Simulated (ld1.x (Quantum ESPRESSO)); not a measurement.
# Building the RRKJ potential for silver (Ag) (LDA (PZ), fully relativistic).

Input for ld1.x (Quantum ESPRESSO) 7.5:

```
&input
   title='Ag', zed=47., rel=2, dft='PZ', iswitch=3,
   config='[Kr] 4d10 5s0 5p0', rel_dist='average',
   nld=5, rlderiv=2.65, eminld=-7.0, emaxld=5.0, deld=0.02
 /
 &inputp
   pseudotype=2, tm=.false., lloc=1,
   nlcc=.false.,
   file_pseudopw='Ag.UPF', file_wfcaegen='ae.wfc', file_wfcncgen='nc.wfc', file_beta='beta', file_chi='chi'
 /
3
5S  1  0   0.00   0.00  2.45  2.45  0.0
4D  3  2  10.00   0.00  1.95  1.95  0.0
4P  2  1   6.00   0.00  1.15  1.15  0.0
 &test
   configts(1)='4p6 4d10 5s0 5p0'
 /
```

Command:

```bash
ld1.x < Ag.in > Ag.out
```

Output (shortened: banner, matrices, multipoles, cross overlaps and the repeated all-electron block are left out):

```
[... start of the log left out ...]
     s(4P/4P) =  1.000000  <r> =   0.9791  <r2> =    1.1010  r(max) =   0.8606
     s(4P/4P) =  1.000000  <r> =   1.0115  <r2> =    1.1755  r(max) =   0.8824
     s(3D/3D) =  1.000000  <r> =   0.3440  <r2> =    0.1411  r(max) =   0.2725
     s(3D/3D) =  1.000000  <r> =   0.3475  <r2> =    0.1439  r(max) =   0.2759
     s(4D/4D) =  1.000000  <r> =   1.3763  <r2> =    2.3196  r(max) =   1.0252
     s(4D/4D) =  1.000000  <r> =   1.3987  <r2> =    2.3989  r(max) =   1.0381
     s(5S/5S) =  1.000000  <r> =   2.7767  <r2> =    8.7707  r(max) =   2.3393
     s(5P/5P) =  1.000000  <r> =   3.5300  <r2> =   14.3257  r(max) =   2.9296
     s(5P/5P) =  1.000000  <r> =   3.6452  <r2> =   15.2649  r(max) =   3.0037

     ------------------------ End of All-electron run ------------------------

     --------------------- Generating NC pseudopotential ---------------------

      Generating local pot.: lloc=1, j= 0.50, matching radius rcloc =   1.1500

      Generating local pot.: lloc=1, j= 1.50, matching radius rcloc =   1.1500

     Fully relativistic calculation: |psi|^2

     Wfc 5S LC norm =  0.99995038 SC norm =  0.00004693 missing  0.00000269

     Wfc 4D LC norm =  0.99978805 SC norm =  0.00021190 missing  0.00000004

     Wfc 4D LC norm =  0.99979386 SC norm =  0.00020519 missing  0.00000095

      Wfc   5S  rcut= 2.459  Estimated cut-off energy=       20.52 Ry
     l=   0 Node at 0.79839837
      This function has    1 nodes for 0 < r <    2.459

 %%%%%%%%%%%%%%%%%%%%%%%%%%%%%%%%%%%%%%%%%%%%%%%%%%%%%%%%%%%%%%%%%%%%%%%%%%%%%%
     Error in routine compute_phi (1):
     phi has nodes before r_c
 %%%%%%%%%%%%%%%%%%%%%%%%%%%%%%%%%%%%%%%%%%%%%%%%%%%%%%%%%%%%%%%%%%%%%%%%%%%%%%

     stopping ...
```

The run stopped because the RRKJ expansion in Bessel functions gave a pseudo-wave with a node inside its radius.

The run took about 0.14 s on one core of a shared server CPU.
